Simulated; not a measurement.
```yaml
crystal:
  periodic: [false, false, false]
  atoms:
    - {symbol: S, position_ang: [-1.775935, 1.210733, 0.373110]}
    - {symbol: B, position_ang: [-0.325408, 0.216943, 0.171324]}
    - {symbol: N, position_ang: [0.472456, -0.320510, -0.966786]}
    - {symbol: C, position_ang: [1.126012, -0.775755, 0.029710]}
    - {symbol: O, position_ang: [0.497300, -0.355104, 1.198126]}
    - {symbol: H, position_ang: [-1.957865, 1.346159, -0.951852]}
    - {symbol: H, position_ang: [2.024542, -1.390467, 0.100767]}
basis:
  gaussian: {orbitals: x2c-TZVPPall}
magnetization: {spin_polarized: true, initial_magnetization: 1}
hamiltonian: {xc: {name: rPW86-PBE}}
```

```sh
$ dft run in.yaml --threads 2 --pin off --events-out ev --progress --plain --max-ram 4352MiB
```

Shortened log:

```
Error: a molecule whose nuclei and cores have a total charge of 44 cannot have a net charge of 0 together with 1 unpaired electrons
```

In this input the number of unpaired electrons doesn't fit the electron count. The program refused the input.
